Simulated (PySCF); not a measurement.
## Ionisation energy of Md⁶⁹⁺ by level of theory

Md⁶⁹⁺ [Ar] 3d10 4s2 4p2 [4p1/2^2, M_J = 0] → Md⁷⁰⁺ [Ar] 3d10 4s2 4p1 [4p1/2^1, M_J = 1/2], as a difference of total energies. All numbers are calculated (PySCF 2.14, the two-component X2C-1e Hamiltonian, in an uncontracted even-tempered set (15 s from 14 bohr⁻², ratio 2.8; 14 p from 18 bohr⁻², ratio 2.8; 8 d from 32 bohr⁻², ratio 2.8; 4 f from 73 bohr⁻², ratio 3)). Correlated levels: [Ne] frozen; the 66 highest virtual spinors dropped. "Screened" scales the spin-orbit matrix elements by Boettger's factors to mimic the two-electron term; Breit and QED terms are absent.

| method | ionisation energy (eV) |
| --- | --- |
| GHF (spin-free) | 5194.0 |
| GMP2 (spin-free) | 5195.1 |
| GHF (screened spin-orbit) | 5567.4 |
| GMP2 (screened spin-orbit) | 5569.0 |

Breit and QED terms and the two-electron picture change are absent.

The spin-free rows relax to the high-spin LS determinant and lack the spin-orbit shift.

The labels give the starting determinants; with spin-orbit coupling the two ends relaxed to ⟨J²⟩ = 0.00, ⟨L²⟩ = 1.50, ⟨S²⟩ = 1.50 and ⟨J²⟩ = 0.75, ⟨L²⟩ = 2.22, ⟨S²⟩ = 0.97.

For comparison: 5580 ± 50 eV (theoretical estimate listed by NIST; NIST Atomic Spectra Database, ionization energies).
